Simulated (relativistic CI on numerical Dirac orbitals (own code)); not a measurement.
**Calculated levels, Hs51+**

Method of calculation: Dirac-Coulomb-Breit CI, orbitals from a KLI potential per configuration, a model potential for QED, unscaled Slater integrals (own radial code, finite nucleus).

CI space (outside the closed core [Ar] 3d10): 4s²4p⁶4d¹⁰4f¹¹, 4s²4p⁶4d⁹4f¹², 4s²4p⁶4d¹⁰4f¹⁰5s, 4s²4p⁶4d⁸4f¹³, 4s²4p⁶4d¹⁰4f⁹5s², 4s²4p⁵4d¹⁰4f¹², 4s²4p⁶4d¹⁰4f¹⁰5p, 4s²4p⁶4d¹⁰4f⁹5s5p, 4s²4p⁶4d⁹4f¹¹5s, 4s²4p⁶4d¹⁰4f¹⁰5d, 4s²4p⁴4d¹⁰4f¹³, 4s²4p⁶4d⁹4f¹⁰5s², 4s4p⁶4d¹⁰4f¹², 4s²4p⁶4d¹⁰4f⁹5p², 4s²4p⁵4d⁹4f¹³, 4s²4p⁶4d¹⁰4f¹⁰6s, 4p⁶4d¹⁰4f¹³, 4s4p⁶4d⁹4f¹³, 4s4p⁵4d¹⁰4f¹³, 4s4p⁶4d¹⁰4f¹¹5s, 4p⁶4d¹⁰4f¹²5s, 4p⁶4d¹⁰4f¹²5p, 4p⁶4d¹⁰4f¹¹5s². Levels of other configurations are missing.

The lowest level is 4s²4p⁶4d¹⁰4f¹¹ ⁴I°15/2, with 76 % of that term; Hund's rules for 4s²4p⁶4d¹⁰4f¹¹ give ⁴I° with J = 15/2, in agreement.

```
No.   Configuration  Term     J   E (eV)    %  Lifetime (s)
  1  4s²4p⁶4d¹⁰4f¹¹   ⁴I°  15/2    0.000   76              
  2  4s²4p⁶4d¹⁰4f¹¹   ²G°   9/2    5.576   47              
  3  4s²4p⁶4d¹⁰4f¹¹   ²H°  11/2    8.037   50      7.25e-01
  4  4s²4p⁶4d¹⁰4f¹¹   ²P°   3/2    9.233   39              
  5  4s²4p⁶4d¹⁰4f¹¹   ²D°   5/2   16.522   59      1.68e-02
  6  4s²4p⁶4d¹⁰4f¹¹   ²F°   7/2   20.536   50      4.42e-02
  7  4s²4p⁶4d¹⁰4f¹¹   ⁴I°  13/2   29.828   92      2.26e-06
  8  4s²4p⁶4d¹⁰4f¹¹   ²H°   9/2   35.189   39      3.42e-06
  9  4s²4p⁶4d¹⁰4f¹¹   ⁴G°  11/2   36.658   39      7.16e-06
 10  4s²4p⁶4d¹⁰4f¹¹   ⁴F°   7/2   37.179   62      3.01e-06
 11  4s²4p⁶4d¹⁰4f¹¹   ²K°  15/2   38.052   54      5.09e-06
 12  4s²4p⁶4d¹⁰4f¹¹   ⁴S°   3/2   38.119   49      3.63e-06
 13  4s²4p⁶4d¹⁰4f¹¹   ⁴G°   9/2   40.779   69      3.04e-06
 14  4s²4p⁶4d¹⁰4f¹¹   ²D°   5/2   41.599   53      7.14e-06
 15  4s²4p⁶4d¹⁰4f¹¹   ²P°   1/2   43.307   77      5.46e-06
 16  4s²4p⁶4d¹⁰4f¹¹   ²I°  13/2   44.180   69      2.96e-05
 17  4s²4p⁶4d¹⁰4f¹¹   ²I°  11/2   45.142   47      8.13e-06
 18  4s²4p⁶4d¹⁰4f¹¹   ²L°  17/2   46.177  100      8.39e-05
 19  4s²4p⁶4d¹⁰4f¹¹   ⁴D°   3/2   46.401   43      3.24e-06
 20  4s²4p⁶4d¹⁰4f¹¹   ⁴D°   7/2   47.133   65      5.31e-06
 21  4s²4p⁶4d¹⁰4f¹¹   ²F°   5/2   47.157   35      3.47e-06
 22  4s²4p⁶4d¹⁰4f¹¹   ²H°   9/2   52.544   60      1.84e-05
 23  4s²4p⁶4d¹⁰4f¹¹   ²G°   7/2   58.518   79      1.13e-05
 24  4s²4p⁶4d¹⁰4f¹¹   ⁴I°  11/2   62.680   69      1.34e-06
 25  4s²4p⁶4d¹⁰4f¹¹   ⁴I°   9/2   66.322   42      1.91e-06
 26  4s²4p⁶4d¹⁰4f¹¹   ²F°   5/2   70.018   76      4.41e-06
 27  4s²4p⁶4d¹⁰4f¹¹   ⁴F°   5/2   70.862   37      2.02e-06
 28  4s²4p⁶4d¹⁰4f¹¹   ⁴F°   3/2   71.105   32      1.77e-06
 29  4s²4p⁶4d¹⁰4f¹¹   ²G°   7/2   71.434   51      2.54e-06
 30  4s²4p⁶4d¹⁰4f¹¹   ²K°  13/2   71.798   62      2.93e-06
 31  4s²4p⁶4d¹⁰4f¹¹   ²L°  15/2   75.892   75      2.90e-06
 32  4s²4p⁶4d¹⁰4f¹¹   ²F°   7/2   77.129   46      1.34e-06
 33  4s²4p⁶4d¹⁰4f¹¹   ²D°   3/2   77.205   40      2.34e-06
 34  4s²4p⁶4d¹⁰4f¹¹   ⁴D°   5/2   77.790   39      1.77e-06
 35  4s²4p⁶4d¹⁰4f¹¹   ⁴D°   1/2   77.967   77      2.13e-06
 36  4s²4p⁶4d¹⁰4f¹¹   ²H°  11/2   78.657   48      2.85e-06
 37  4s²4p⁶4d¹⁰4f¹¹   ²G°   9/2   85.066   65      2.72e-06
 38  4s²4p⁶4d¹⁰4f¹¹   ²H°   9/2   97.889   46      1.20e-06
 39  4s²4p⁶4d¹⁰4f¹¹   ²F°   7/2  100.693   80      2.04e-06
 40  4s²4p⁶4d¹⁰4f¹¹   ²D°   3/2  106.975   54      1.15e-06
 41  4s²4p⁶4d¹⁰4f¹¹   ²F°   5/2  114.042   58      9.59e-07
 42      4f¹⁰(5I)5s    ⁶I  17/2  428.813   52      1.09e-06
 43      4f¹⁰(5I)5s    ⁴I  15/2  431.957   38      5.30e-07
 44      4f¹⁰(3G)5s    ⁴G  11/2  437.590   48      2.68e-07
 45      4f¹⁰(1D)5s    ²D   5/2  439.399   27      1.70e-07
 46      4f¹⁰(3G)5s    ²G   9/2  439.589   32      1.33e-07
 47      4f¹⁰(1D)5s    ²D   3/2  440.337   36      2.27e-07
 48      4f¹⁰(3H)5s    ⁴H  13/2  443.074   47      2.17e-07
 49      4f¹⁰(3H)5s    ²H  11/2  445.417   32      1.04e-07
 50      4f¹⁰(3F)5s    ⁴F   9/2  445.452   52      1.12e-07
 51      4f¹⁰(3F)5s    ⁴F   9/2  446.551   38      1.27e-07
 52      4f¹⁰(3F)5s    ²F   7/2  447.213   32      1.14e-07
 53      4f¹⁰(3F)5s    ²F   7/2  447.900   28      7.34e-08
 54      4f¹⁰(1D)5s    ²D   5/2  453.429   30      4.15e-08
 55      4f¹⁰(1D)5s    ²D   3/2  454.308   36      3.07e-08
 56      4f¹⁰(5I)5s    ⁶I  15/2  459.324   65      2.64e-07
 57      4f¹⁰(5I)5s    ⁴I  13/2  461.301   39      7.22e-07
 58      4f¹⁰(5I)5s    ⁶I  17/2  463.458   37      3.70e-08
 59      4f¹⁰(5I)5s    ⁴I  15/2  465.505   37      1.08e-07
 60      4f¹⁰(3P)5s    ⁴P   1/2  465.971   40      1.73e-08
 61      4f¹⁰(5F)5s    ⁶F  11/2  467.020   43      1.40e-08
 62      4f¹⁰(5G)5s    ⁶G  13/2  467.809   38      2.42e-08
 63      4f¹⁰(5F)5s    ⁶F   9/2  468.019   28      3.20e-07
 64      4f¹⁰(5F)5s    ⁶F   7/2  468.160   28      1.54e-07
 65      4f¹⁰(3L)5s    ⁴L  19/2  468.398   79      2.47e-06
 66      4f¹⁰(5F)5s    ⁴F   9/2  468.865   29      1.71e-07
 67      4f¹⁰(5S)5s    ⁶S   5/2  469.193   32      8.17e-08
 68      4f¹⁰(3D)5s    ⁴D   1/2  469.289   54      1.12e-07
 69      4f¹⁰(5F)5s    ⁴F   7/2  469.821   35      1.01e-07
 70     4d⁹4f¹²(3H)    ⁴K  17/2  469.903   96      5.35e-12
```

Energies count from the lowest computed level; ° marks odd parity; lifetimes are radiative, by E1, M1, E2, M2 decay to levels of this space only; some are left blank where a channel outside the calculation adds to the decay or the decay crosses a small, uncertain gap. Percentages are summed over parent terms; the parents shown are those of the largest component, closed shells are left out there.

The mean weight of the leading LS term, summed over parents, in these 70 levels is 51 %, and that of the leading jj configuration (from the same eigenvectors) 97 %, so jj coupling describes them better and the LS labels are nominal.

At this charge energies of transitions that change n are usually good to better than 1 %, and those within a shell (Δn = 0) to a few per cent.

LS names give the leading component of a level, which can be under half, so a name can repeat, a term be missing and a line seem to break the LS rules.

Run time: the calculation behind this took 17 s on one thread (processor not recorded).
